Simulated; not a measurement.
Born–Oppenheimer molecular dynamics of BFH2Se (5 atoms, charge 0, multiplicity 1). It starts at the highest image of a converged band. Of that band: The profile has 2 maxima (images 2, 8) with wells between them (image 5): this band takes more than one step, which may be the mechanism or a detour left from its start path. Neighbouring images differ by up to 2.4 eV, so the band resolves the path poorly. A vibrational analysis at the climbing image gives one clearly imaginary mode, 360i cm⁻¹: a first-order saddle point.

The calculation used UKS PBE0/def2-SVP.

| Property | Result |
| --- | --- |
| ensemble | NVE (velocity Verlet) |
| time step | 0.5 fs |
| steps asked | 200 |
| starting velocities drawn for | 300 K |
| seed | 3760 |

Frames 2.5 fs apart, positions in Å, forces in eV/Å.

Velocities at 35.0 fs (Å/ps):

```
F -0.82 -0.03 0.78
B 2.02 -0.91 -1.35
Se -0.03 0.28 0.41
H -4.49 -3.79 -8.66
H 0.92 -7.78 -23.53
```

```xyz
5
Properties=species:S:1:pos:R:3:forces:R:3 time_fs=35.0 energy_less_start_eV=0.072 T=113
F 0.609 -1.184 1.439 -0.32 -0.21 0.24
B -0.312 -0.978 0.536 0.63 0.55 -0.41
Se -0.124 0.589 -0.632 -0.23 -0.06 0.27
H -1.325 -0.211 -1.884 -0.03 -0.05 0.04
H 0.907 1.367 0.219 -0.05 -0.22 -0.14
5
Properties=species:S:1:pos:R:3:forces:R:3 time_fs=37.5 energy_less_start_eV=0.062 T=141
F 0.606 -1.185 1.441 -0.24 -0.24 0.28
B -0.305 -0.979 0.532 0.55 0.56 -0.42
Se -0.125 0.589 -0.631 -0.52 -0.24 -0.02
H -1.338 -0.223 -1.905 -0.11 -0.12 -0.04
H 0.911 1.343 0.159 0.32 0.03 0.20
5
Properties=species:S:1:pos:R:3:forces:R:3 time_fs=40.0 energy_less_start_eV=0.051 T=168
F 0.603 -1.186 1.444 -0.16 -0.25 0.30
B -0.295 -0.976 0.525 0.45 0.51 -0.39
Se -0.125 0.590 -0.630 -0.67 -0.28 -0.21
H -1.357 -0.242 -1.929 -0.14 -0.15 -0.07
H 0.934 1.321 0.110 0.52 0.16 0.36
5
Properties=species:S:1:pos:R:3:forces:R:3 time_fs=42.5 energy_less_start_eV=0.019 T=251
F 0.599 -1.188 1.449 -0.11 -0.24 0.28
B -0.283 -0.971 0.516 0.35 0.40 -0.30
Se -0.126 0.590 -0.629 -0.34 0.00 -0.12
H -1.384 -0.269 -1.956 -0.12 -0.14 -0.04
H 0.985 1.306 0.081 0.22 -0.02 0.17
5
Properties=species:S:1:pos:R:3:forces:R:3 time_fs=45.0 energy_less_start_eV=-0.001 T=304
F 0.595 -1.190 1.454 -0.09 -0.23 0.22
B -0.269 -0.964 0.505 0.26 0.24 -0.16
Se -0.128 0.590 -0.628 0.20 0.38 0.05
H -1.419 -0.305 -1.985 -0.09 -0.12 0.00
H 1.048 1.290 0.061 -0.28 -0.28 -0.12
5
Properties=species:S:1:pos:R:3:forces:R:3 time_fs=47.5 energy_less_start_eV=-0.012 T=330
F 0.591 -1.194 1.459 -0.07 -0.19 0.12
B -0.253 -0.955 0.494 0.16 0.03 0.03
Se -0.129 0.591 -0.627 0.55 0.62 0.07
H -1.459 -0.347 -2.014 -0.09 -0.12 0.01
H 1.096 1.258 0.036 -0.55 -0.34 -0.23
5
Properties=species:S:1:pos:R:3:forces:R:3 time_fs=50.0 energy_less_start_eV=-0.035 T=391
F 0.586 -1.198 1.466 -0.05 -0.14 0.03
B -0.237 -0.946 0.483 0.04 -0.23 0.24
Se -0.130 0.592 -0.626 0.50 0.66 -0.13
H -1.504 -0.398 -2.043 -0.13 -0.14 -0.03
H 1.114 1.208 -0.002 -0.36 -0.15 -0.10
5
Properties=species:S:1:pos:R:3:forces:R:3 time_fs=52.5 energy_less_start_eV=-0.045 T=415
F 0.581 -1.202 1.472 0.01 -0.08 -0.04
B -0.220 -0.938 0.473 -0.13 -0.50 0.41
Se -0.130 0.594 -0.626 0.05 0.54 -0.49
H -1.558 -0.456 -2.073 -0.15 -0.15 -0.06
H 1.112 1.149 -0.045 0.22 0.20 0.18
5
Properties=species:S:1:pos:R:3:forces:R:3 time_fs=55.0 energy_less_start_eV=-0.038 T=398
F 0.576 -1.207 1.478 0.09 -0.04 -0.07
B -0.204 -0.934 0.465 -0.30 -0.69 0.50
Se -0.130 0.596 -0.625 -0.22 0.47 -0.70
H -1.620 -0.524 -2.107 -0.15 -0.15 -0.06
H 1.121 1.101 -0.078 0.58 0.41 0.33
5
Properties=species:S:1:pos:R:3:forces:R:3 time_fs=57.5 energy_less_start_eV=-0.053 T=437
F 0.572 -1.212 1.484 0.18 -0.03 -0.06
B -0.189 -0.932 0.460 -0.45 -0.73 0.48
Se -0.131 0.598 -0.625 0.24 0.60 -0.52
H -1.691 -0.600 -2.144 -0.12 -0.12 -0.03
H 1.161 1.076 -0.094 0.15 0.28 0.13
5
Properties=species:S:1:pos:R:3:forces:R:3 time_fs=60.0 energy_less_start_eV=-0.056 T=445
F 0.568 -1.217 1.489 0.26 -0.04 -0.01
B -0.177 -0.936 0.457 -0.57 -0.65 0.37
Se -0.131 0.601 -0.626 0.89 0.70 -0.22
H -1.769 -0.683 -2.182 -0.08 -0.10 -0.01
H 1.209 1.067 -0.102 -0.50 0.08 -0.13
5
Properties=species:S:1:pos:R:3:forces:R:3 time_fs=62.5 energy_less_start_eV=-0.060 T=456
F 0.565 -1.222 1.495 0.34 -0.05 0.05
B -0.169 -0.942 0.457 -0.64 -0.50 0.22
Se -0.131 0.604 -0.626 1.07 0.61 -0.08
H -1.852 -0.772 -2.221 -0.06 -0.07 0.01
H 1.229 1.065 -0.117 -0.70 0.02 -0.19
```

Of the whole run (100 fs, mean temperature of the second half 512 K): The conserved energy stayed within 0.028 meV per atom of its start (net change -0.0094 meV per atom), so the integration is sound. The system heated up, since it started high on the potential surface and ran downhill. A run of 0.1 ps of so small a system gives no equilibrium averages.

The run took 4.4 min on 2 threads of Arm Neoverse V2, with other jobs on the host, peak memory 0.19 GiB.
